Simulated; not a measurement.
Reaction (atomization): `O=C[CH2][ZnH]` → 2 C• + 4 H• + O• + Zn (atom)

Program: an electronic-structure code. Geometries: PBE0-D4/def2-TZVP. ΔE: electronic, gas phase. CCSD(T)/CBS adds triple-zeta CCSD(T) − MP2 to the extrapolated MP2 energy (def2 sets, frozen cores). This one scheme is used for every species, atoms too. Functionals use def2-TZVPP. B3LYP here is the variant with VWN-RPA as its local correlation; programs differ in this. No spin–orbit coupling; open shells (•) take unrestricted orbitals. Spin–orbit coupling would lower the free atoms: a little for C, O. Scalar relativity is left out up to krypton. Each species was taken in one conformer, which may not be the lowest.

`O=C[CH2][ZnH]`:

Cartesian coordinates in Å:
```
O -0.627 -0.343 -1.978
C 0.001 0.309 -1.178
C 0.617 -0.211 0.050
Zn -0.723 -0.152 1.494
H 0.121 1.406 -1.334
H 0.885 -1.265 -0.055
H 1.477 0.387 0.364
H -1.751 -0.130 2.637
```

```csv
level,ΔE (kJ/mol),difference from CCSD(T)/CBS
PBE-D4,2888.9,93.8
r2SCAN-D4,2832.6,37.5
PBE0-D4,2819.8,24.7
B3LYP-D4,2791.6,-3.5
ωB97X-V,2817.3,22.2
ωB97M-V,2812.4,17.3
B2PLYP,2774.0,-21.1
PBE,2875.8,80.7
r2SCAN,2829.5,34.4
PBE0,2808.8,13.7
B3LYP,2770.4,-24.7
HF/def2-TZVPP,1980.0,-815.1
MP2/def2-TZVPP,2801.6,6.5
SCS-MP2/def2-TZVPP,2769.8,-25.3
CCSD/def2-TZVPP,2677.3,-117.8
CCSD(T)/def2-TZVPP,2728.6,-66.5
HF/def2-QZVPP,1985.8,-809.3
MP2/def2-QZVPP,2841.7,46.6
SCS-MP2/def2-QZVPP,2815.4,20.3
HF/CBS(def2),1986.6,-808.5
MP2/CBS(def2),2868.1,73.0
CCSD/CBS(def2),2743.8,-51.3
CCSD(T)/CBS,2795.1,0
```

Largest T1 diagnostic among the species: 0.017.

In def2-TZVPP, CCSD(T) changes the Hartree–Fock value by +748.6 kJ/mol (the triples alone add +51.3 kJ/mol) and MP2 by +821.6 kJ/mol; breaking electron pairs costs correlation energy, which Hartree–Fock lacks. From PBE to PBE0 (25 % exact exchange), in def2-TZVPP and without D4, ΔE moves by −66.9 kJ/mol: exact exchange takes away binding that semilocal exchange gives to molecules. The D4 term adds +21.2 kJ/mol with B3LYP and +11.0 kJ/mol with PBE0; it sums over pairs of atoms, weighted by their polarisabilities, and B3LYP, whose exchange is more repulsive, gets the larger term.

For atomizations the MP2-based limit and the directly extrapolated one differ by several kJ/mol either way, and by 10 to 25 for some Ge, Se and Sn compounds, so smaller differences from it don't rank the levels.

Wall times of runs on species here (8 atoms): PBE-D4/def2-TZVPP single point, 1.1 s; PBE0-D4/def2-TZVPP single point, 1.2 s; r2SCAN-D4/def2-TZVPP single point, 1.6 s; wB97X-V/def2-TZVPP single point, 2.6 s; wB97M-V/def2-TZVPP single point, 3.7 s; PBE0-D4/def2-TZVP relaxation, 11 s. They ran on 4 threads of AMD EPYC 9R45. The hosts were shared, and the program was a development build.
